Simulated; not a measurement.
Question: The mean radii <r> (bohr) of the occupied orbitals of an atom or ion are listed with their occupations. Calculated with a radial shooting solver on a logarithmic mesh with Libxc functionals: scalar-relativistic Kohn-Sham, LDA (Slater exchange, Perdew-Wang correlation), spin-unpolarised, spherical densities, finite nucleus; Fermi nuclear charge, rms radius of each element as measured or else 0.836 A^(1/3) + 0.57 fm.

| orbital | occ. | <r> |
|---|---|---|
| 1s | 2 | 0.01345 |
| 2s | 2 | 0.05643 |
| 2p | 6 | 0.05270 |
| 3s | 2 | 0.1456 |
| 3p | 6 | 0.1500 |
| 3d | 10 | 0.1365 |
| 4s | 2 | 0.3150 |
| 4p | 6 | 0.3397 |
| 4d | 10 | 0.3522 |
| 4f | 14 | 0.3474 |
| 5s | 2 | 0.6526 |
| 5p | 6 | 0.7353 |
| 5d | 10 | 0.8616 |
| 6s | 2 | 1.435 |
| 6p | 6 | 1.772 |
| 5f | 4 | 1.388 |
| 6d | 1 | 2.845 |
| 7p | 1 | 4.840 |

Name the element and its charge.

Answer: Z = 93, neptunium, charge +1: Np+ in [Rn] 5f4 6d1 7p1. The 1s radius gives Z: for a bare nucleus <r> = (2 gamma + 1)/(2Z) with gamma = sqrt(1 - (Z/c)^2), 0.01327 bohr for Z = 93, and screening makes it slightly larger (0.01345 here). The occupations add up to 92, and the charge is Z minus that.

Timing: the run behind this needed 0.18 s (wall time) on one thread (processor not recorded).
